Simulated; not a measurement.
Task: Pa3+, 88 electrons, occupied as [Rn] 6d2 (not the ground configuration). Calculated with a radial shooting solver on a logarithmic mesh with Libxc functionals: Dirac Kohn-Sham, BLYP, spin-unpolarised, spherical densities, finite nucleus; open shells are shared between the two j in proportion to 2j + 1; Fermi nuclear charge, rms radius 5.6995 fm. Some entries of the table are withheld. Estimate them.

| orbital | occ. | eigenvalue (eV) | <1/r> (bohr^-1) | r(max) (bohr) |
|---|---|---|---|---|
| 1s1/2 | 2 | -112670.0 | 120.1 | 0.008290 |
| 2s1/2 | 2 | -20983.23 | 30.30 | 0.04938 |
| 2p1/2 | 2 | -20247.66 | 30.28 | 0.03532 |
| 2p3/2 | 4 | -16621.92 | 22.50 | 0.04412 |
| 3s1/2 | 2 | -5300.868 | 11.04 | 0.1393 |
| 3p1/2 | 2 | -4962.029 | 10.96 | 0.1290 |
| 3p3/2 | 4 | -4129.191 | 8.903 | 0.1465 |
| 3d3/2 | 4 | -3582.732 | 8.806 | 0.1128 |
| 3d5/2 | 6 | -3412.732 | 8.386 | 0.1174 |
| 4s1/2 | 2 | -1364.298 | 4.731 | 0.3102 |
| 4p1/2 | 2 | -1211.331 | 4.624 | 0.3062 |
| 4p3/2 | 4 | -995.3790 | 3.916 | 0.3403 |
| 4d3/2 | 4 | -749.0461 | 3.735 | 0.3283 |
| 4d5/2 | 6 | -709.1999 | 3.588 | 0.3382 |
| 4f5/2 | 6 | (1) | 3.316 | 0.2886 |
| 4f7/2 | 8 | (2) | 3.261 | 0.2929 |
| 5s1/2 | 2 | -325.3799 | (3) | 0.6472 |
| 5p1/2 | 2 | -266.3426 | 1.981 | 0.6666 |
| 5p3/2 | 4 | -215.7798 | 1.722 | 0.7381 |
| 5d3/2 | 4 | -128.7269 | 1.503 | 0.8004 |
| 5d5/2 | 6 | -121.1761 | 1.449 | 0.8239 |
| 6s1/2 | 2 | -73.5843 | 0.9067 | 1.366 |
| 6p1/2 | 2 | (4) | 0.8132 | 1.482 |
| 6p3/2 | 4 | (5) | 0.7108 | 1.657 |
| 6d3/2 | 0.8 | -25.0810 | 0.5267 | 2.110 |
| 6d5/2 | 1.2 | -24.1613 | 0.5087 | 2.180 |

Result: 
(1) 4f5/2 eigenvalue (eV): -385.8227
(2) 4f7/2 eigenvalue (eV): -375.5482
(3) 5s1/2 <1/r> (bohr^-1): 2.092
(4) 6p1/2 eigenvalue (eV): -55.7825
(5) 6p3/2 eigenvalue (eV): -46.4480

Run time: the calculation behind this took 0.21 s on one thread (processor not recorded).
